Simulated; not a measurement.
Start from `FB(S)O[SiH3]` and change one element to get `[F][In]([SH])[O][SiH3]`.

PBE0-D4/def2-TZVP geometries, multiplicity 1. Each molecule was computed in one conformer, which needn't be the lowest.

Elements past krypton have def2 core potentials.

```
                                        property  `FB(S)O[SiH3]`
              HOMO energy (PBE0/def2-TZVPP) / eV           -8.00
               LUMO energy (PBE/def2-TZVPP) / eV           -1.10
  zero-point energy (PBE0-D4/def2-TZVP) / kJ/mol           123.4
            HOMO–LUMO gap (PBE0/def2-TZVPP) / eV            7.77
           HOMO energy (ωB97M-V/def2-TZVPP) / eV          -10.20
size of the dipole moment (B3LYP/def2-TZVPP) / D            1.01
```

Q: What does the change do to each property? (Estimate.)

A: The calculation gave: 
```tsv
property	`[F][In]([SH])[O][SiH3]`	shift
HOMO energy (PBE0/def2-TZVPP) / eV	-8.34	-0.34
LUMO energy (PBE/def2-TZVPP) / eV	-3.29	-2.19
zero-point energy (PBE0-D4/def2-TZVP) / kJ/mol	105.0	-18.4
HOMO–LUMO gap (PBE0/def2-TZVPP) / eV	5.95	-1.82
HOMO energy (ωB97M-V/def2-TZVPP) / eV	-10.55	-0.35
size of the dipole moment (B3LYP/def2-TZVPP) / D	2.02	1.01
```

With PBE0 the HOMO falls by 0.34 eV and the LUMO falls by 2.16 eV, so the gap narrows by about 1.82 eV. PBE moves the HOMO by -0.32 eV and ωB97M-V by -0.35 eV. Dipoles are sizes alone; their direction can turn.

B3LYP here is the variant with VWN-RPA as its local correlation; programs differ in this.

Wall-clock times of runs on species here (9 atoms): PBE0-D4/def2-TZVPP single point (2 runs), 4.5 to 6.5 s each; B97M-V/def2-TZVPP single point (2 runs), 14 to 17 s each; wB97M-V/def2-TZVPP single point (2 runs), 17 to 22 s each; PBE0-D4/def2-TZVP relaxation (2 runs), 94 s to 2.2 min each; PBE0-D4/def2-TZVP vibrational analysis (2 runs), 3 to 4.4 min each. They ran on 4 threads of Arm Neoverse N1. The hosts were shared with other jobs. The program was a development build.
